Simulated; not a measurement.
Species: Lv I. Configuration: [Rn] 5f14 6d10 7p6 (a chosen configuration; the ground configuration is not known).

Method: Dirac Kohn-Sham, PBE, spin-unpolarised, spherical densities, point nucleus; computed with a radial shooting solver on a logarithmic mesh with Libxc functionals.

Energy parts (hartree):
part                        energy
total                  -52514.2808
kinetic                 81597.4192
electron-nucleus      -151699.0754
Hartree                 18349.8645
exchange-correlation     -762.4890

Orbitals (lengths in bohr, moments of r in powers of bohr):
| orbital | occ. | eigenvalue (hartree) | <1/r> | <r> | <r^2> |
|---|---|---|---|---|---|
| 1s1/2 | 2 | -7849.238 | 215.8 | 0.009004 | 0.0001205 |
| 2s1/2 | 2 | -1626.031 | 58.53 | 0.03703 | 0.001705 |
| 2p1/2 | 2 | -1574.419 | 57.90 | 0.02852 | 0.001087 |
| 2p3/2 | 4 | -1080.119 | 29.99 | 0.04282 | 0.002243 |
| 3s1/2 | 2 | -439.1860 | 19.97 | 0.09917 | 0.01145 |
| 3p1/2 | 2 | -416.8876 | 19.71 | 0.09170 | 0.01001 |
| 3p3/2 | 4 | -296.4197 | 12.28 | 0.1172 | 0.01604 |
| 3d3/2 | 4 | -266.6858 | 12.18 | 0.09967 | 0.01168 |
| 3d5/2 | 6 | -247.3598 | 11.21 | 0.1064 | 0.01318 |
| 4s1/2 | 2 | -128.0646 | 8.351 | 0.2132 | 0.05162 |
| 4p1/2 | 2 | -117.6272 | 8.175 | 0.2092 | 0.05016 |
| 4p3/2 | 4 | -82.88156 | 5.669 | 0.2553 | 0.07415 |
| 4d3/2 | 4 | -68.29606 | 5.502 | 0.2463 | 0.06991 |
| 4d5/2 | 6 | -62.99263 | 5.152 | 0.2580 | 0.07651 |
| 4f5/2 | 6 | -43.90826 | 4.944 | 0.2369 | 0.06467 |
| 4f7/2 | 8 | -42.32976 | 4.814 | 0.2424 | 0.06754 |
| 5s1/2 | 2 | -34.78229 | 3.831 | 0.4197 | 0.1974 |
| 5p1/2 | 2 | -30.15679 | 3.693 | 0.4264 | 0.2047 |
| 5p3/2 | 4 | -19.94981 | 2.729 | 0.5148 | 0.2975 |
| 5d3/2 | 4 | -13.69940 | 2.531 | 0.5399 | 0.3301 |
| 5d5/2 | 6 | -12.31277 | 2.386 | 0.5648 | 0.3611 |
| 6s1/2 | 2 | -7.19425 | 1.729 | 0.8384 | 0.7824 |
| 6p1/2 | 2 | -5.46981 | 1.606 | 0.8886 | 0.8819 |
| 5f5/2 | 6 | -4.85162 | 2.044 | 0.6349 | 0.4658 |
| 5f7/2 | 8 | -4.53877 | 1.990 | 0.6497 | 0.4878 |
| 6p3/2 | 4 | -3.13384 | 1.199 | 1.106 | 1.366 |
| 6d3/2 | 4 | -1.19807 | 0.9679 | 1.347 | 2.059 |
| 6d5/2 | 6 | -0.98871 | 0.9023 | 1.435 | 2.341 |
| 7p1/2 | 2 | -0.46521 | 0.5772 | 2.254 | 5.750 |
| 7p3/2 | 4 | -0.19292 | 0.4019 | 3.131 | 11.21 |

The highest occupied level is 7p3/2 at -5.250 eV. The density falls to 0.001 e/bohr^3 at r = 5.01 bohr. Summed over all electrons, <r^2> = 102.0 bohr^2, which gives a Langevin (diamagnetic) susceptibility term of -80.8 x 10^-6 cm^3/mol.

Timing: the run behind this took 0.32 s of wall time on one thread (processor not recorded).
